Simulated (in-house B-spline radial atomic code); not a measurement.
Configurations of the plutonium ion Pu⁷⁺, with energies counted from [Xe] 4f14 5d10 5f3 6s2 6p4. Method: Dirac-Hartree-Fock, average of configuration, Fermi nucleus of rms radius 5.8948 fm. Calculated with an all-electron radial atomic-structure program (B-spline basis). Energies include first-order Breit, QED and recoil terms.

Occupations are held fixed; configurations that lie above the ionisation limit could autoionise.

```json
{"configuration": "[Xe] 4f14 5d10 5f2 6s2 6p4 7s1", "E - E(ref) (eV)": "29.314", "highest orbital": "7s1/2", "its <r> (bohr)": "2.55"}
{"configuration": "[Xe] 4f14 5d10 5f3 6s2 6p3 9s1", "E - E(ref) (eV)": "81.985", "highest orbital": "9s1/2", "its <r> (bohr)": "6.142"}
{"configuration": "[Xe] 4f14 5d10 5f3 6s2 6p3 6g1", "E - E(ref) (eV)": "83.25", "highest orbital": "6g7/2", "its <r> (bohr)": "4.966"}
{"configuration": "[Xe] 4f14 5d10 5f3 6s2 6p3 10s1", "E - E(ref) (eV)": "89.445", "highest orbital": "10s1/2", "its <r> (bohr)": "8.479"}
{"configuration": "[Xe] 4f14 5d10 5f3 6s2 6p3 9g1", "E - E(ref) (eV)": "97.488", "highest orbital": "9g7/2", "its <r> (bohr)": "13.05"}
{"configuration": "[Xe] 4f14 5d10 5f3 6s2 6p3 10g1", "E - E(ref) (eV)": "99.668", "highest orbital": "10g7/2", "its <r> (bohr)": "16.51"}
```

Task: Order these further configurations by energy, lowest first.
A. [Xe] 4f14 5d10 5f2 6s2 6p4 9g1
B. [Xe] 4f14 5d9 5f3 6s2 6p4 7s1
C. [Xe] 4f14 5d10 5f3 6s2 6p3 8d1
D. [Xe] 4f14 5d10 5f2 6s2 6p4 10s1
E. [Xe] 4f14 5d10 5f3 6s2 6p3 9d1

Result: D (76.077 eV), C (80.705 eV), A (84.134 eV), E (88.711 eV), B (144.54 eV).

Task: How far above the reference does [Xe] 4f14 5d10 5f3 6s2 6p3 6d1 lie?

Result: 34.635 eV; its least bound orbital is 6d5/2 with <r> = 1.991 bohr.

Task: How far above the reference does [Xe] 4f14 5d9 5f3 6s2 6p4 9g1 lie?

Result: 199.53 eV; its least bound orbital is 9g7/2 with <r> = 12.93 bohr.

Cost: 14 timed runs behind this took 1.3 to 1.9 s of wall time each (median 1.6 s), on one thread (processor not recorded).
